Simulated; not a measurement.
Results of a calculation; reference values are marked as such.
All-electron atom: Eu in [Xe] 4f7 6s2 (the NIST ground configuration). Code: a radial shooting solver on a logarithmic mesh with Libxc functionals. Model: Dirac Kohn-Sham, HCTH/407, spin-unpolarised, spherical densities, point nucleus; open shells fill j = l - 1/2 first.

Unscreened Slater integrals over Kohn-Sham orbitals (hartree). Large and small components are both included.

integral             value
F0(4f7/2,4f7/2)    0.98160
F2(4f7/2,4f7/2)    0.44900
F4(4f7/2,4f7/2)    0.27853
F6(4f7/2,4f7/2)    0.19952
F0(4f7/2,4f5/2)    0.99026
F2(4f7/2,4f5/2)    0.45360
F4(4f7/2,4f5/2)    0.28150
G2(4f7/2,4f5/2)    0.45271
G4(4f7/2,4f5/2)    0.28097
G6(4f7/2,4f5/2)    0.20130
F0(4f7/2,6s1/2)    0.27176
G3(4f7/2,6s1/2)  0.0098737
F0(4f7/2,5p3/2)    0.64400
F2(4f7/2,5p3/2)    0.22676
G2(4f7/2,5p3/2)    0.12925
G4(4f7/2,5p3/2)   0.096867
F0(4f5/2,4f5/2)    0.99908
F2(4f5/2,4f5/2)    0.45834
F4(4f5/2,4f5/2)    0.28456
F0(4f5/2,6s1/2)    0.27207
G3(4f5/2,6s1/2)  0.0094503
F0(4f5/2,5p3/2)    0.64679
F2(4f5/2,5p3/2)    0.22553
G2(4f5/2,5p3/2)    0.12658
G4(4f5/2,5p3/2)   0.095223
F0(6s1/2,6s1/2)    0.20745
F0(6s1/2,5p3/2)    0.26235
G1(6s1/2,5p3/2)   0.018357
F0(5p3/2,5p3/2)    0.54468
F2(5p3/2,5p3/2)    0.29221

Cost: the calculation behind this needed 0.17 s on one thread (processor not recorded).
